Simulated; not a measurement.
At X, configuration [Xe] 4f14 5d8 (the NIST ground configuration).

Method: non-relativistic Kohn-Sham, TPSS, spin-polarised, spherical densities, point nucleus; open shells are filled with parallel spins first (spin-orbit coupling, left out, can overturn this in heavy ions); meta-GGA in the generalised Kohn-Sham scheme; relativity is left out, which matters for an element this heavy; computed with a radial shooting solver on a logarithmic mesh with Libxc functionals.

Energy parts (eV):
| part | energy |
|---|---|
| total | -578220.11 |
| kinetic | 578099.10 |
| electron-nucleus | -1364750.01 |
| Hartree | 218751.26 |
| exchange-correlation | -10320.46 |

Orbitals (lengths in bohr, moments of r in powers of bohr):
| orbital | occ. | eigenvalue (eV) | <r> |
|---|---|---|---|
| 1s up | 1 | -85336.56 | 0.01780 |
| 1s down | 1 | -85336.56 | 0.01780 |
| 2s up | 1 | -14616.73 | 0.07473 |
| 2s down | 1 | -14616.39 | 0.07473 |
| 2p up | 3 | -14097.48 | 0.06309 |
| 2p down | 3 | -14097.23 | 0.06309 |
| 3s up | 1 | -3646.105 | 0.1873 |
| 3s down | 1 | -3646.000 | 0.1873 |
| 3p up | 3 | -3397.551 | 0.1781 |
| 3p down | 3 | -3397.432 | 0.1781 |
| 3d up | 5 | -2935.277 | 0.1549 |
| 3d down | 5 | -2935.037 | 0.1549 |
| 4s up | 1 | -944.2672 | 0.4060 |
| 4s down | 1 | -944.0925 | 0.4060 |
| 4p up | 3 | -833.1798 | 0.4076 |
| 4p down | 3 | -832.9701 | 0.4076 |
| 4d up | 5 | -628.0076 | 0.4088 |
| 4d down | 5 | -627.7097 | 0.4088 |
| 4f up | 7 | -348.2786 | 0.4084 |
| 4f down | 7 | -347.9004 | 0.4081 |
| 5s up | 1 | -274.7026 | 0.8682 |
| 5s down | 1 | -272.7388 | 0.8672 |
| 5p up | 3 | -234.7366 | 0.9132 |
| 5p down | 3 | -232.7074 | 0.9126 |
| 5d up | 5 | -166.4509 | 1.035 |
| 5d down | 3 | -164.4125 | 1.037 |

The highest occupied level is 5d down at -164.41 eV. Virial ratio -V/T = 2.00021. The electron density at the nucleus is 4.42e+05 e/bohr^3. The spin density at the nucleus is -1.829 e/bohr^3 (1s -0.007, 2s -0.521, 3s -0.339, 4s 0.716, 5s -1.679). The density falls to 0.001 e/bohr^3 at r = 2.40 bohr. Summed over all electrons, <r^2> = 23.75 bohr^2, which gives a Langevin (diamagnetic) susceptibility term of -18.8 x 10^-6 cm^3/mol. Spin moment in Bohr magnetons: 2. For comparison, the ionisation energy in NIST's Atomic Spectra Database is 169 eV (theoretical). In exact Kohn-Sham theory the highest level is minus the ionisation energy, but local and semilocal functionals leave it too shallow, through self-interaction and a potential that decays too fast; potentials with the right tail come closer.

Timing: the calculation behind this took 0.22 s on one thread (processor not recorded).
